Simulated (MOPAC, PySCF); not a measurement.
C$_{3}$H$_{10}$O$_{3}$SSn, SMILES `C[O][Sn]([SH])([O]C)[O]C`, neutral singlet in the gas phase. 

Z-matrix (Å, degrees):
```
Sn
O 1 1.9668
C 2 1.4048 1 121.56
H 3 1.1025 2 107.96 1 167.63
H 3 1.1048 4 107.91 2 122.30
H 3 1.1065 4 107.44 5 116.32
O 1 1.9693 2 105.54 3 -161.96
C 7 1.4065 1 120.69 2 42.71
H 8 1.1024 7 108.01 1 -168.79
H 8 1.1047 9 107.91 7 -122.23
H 8 1.1061 9 107.63 10 -116.27
O 1 1.9755 2 102.81 3 -41.49
C 12 1.4029 1 121.44 2 175.46
H 13 1.1027 12 108.30 1 -165.94
H 13 1.1062 14 107.63 12 121.66
H 13 1.1066 14 107.53 15 115.77
S 1 2.3945 2 118.90 3 82.05
H 17 1.3536 1 89.50 2 106.18
```
Charge 0, spin multiplicity 1.

All levels are single points at this geometry (PBE0-D3(BJ)/def2-SVP); Pople sets use spherical d functions. Orbital energies aren't observables, and empty levels follow the basis.

SVWN5/6-31G* (LANL2DZ on Sn) in PySCF gives gap (eV) = 3.59.

Task: Estimate the gap (eV) from each of these levels: PBE-D3(BJ)/def2-TZVP in PySCF; PBE0-D3(BJ)/def2-TZVP in PySCF; ωB97X-D3(BJ)/def2-TZVP in PySCF; B3LYP/LANL2DZ in PySCF; PBE/6-31G* (LANL2DZ on Sn) in PySCF; HF/6-31G* (LANL2DZ on Sn) in PySCF; AM1 in MOPAC; PM3 in MOPAC.

Result: 
```
level                                gap (eV)
-----------------------------------  --------
PBE-D3(BJ)/def2-TZVP in PySCF            3.62
PBE0-D3(BJ)/def2-TZVP in PySCF           6.10
ωB97X-D3(BJ)/def2-TZVP in PySCF         10.68
B3LYP/LANL2DZ in PySCF                   5.48
PBE/6-31G* (LANL2DZ on Sn) in PySCF      3.64
HF/6-31G* (LANL2DZ on Sn) in PySCF      13.16
AM1 in MOPAC                             7.86
PM3 in MOPAC                             7.64
```
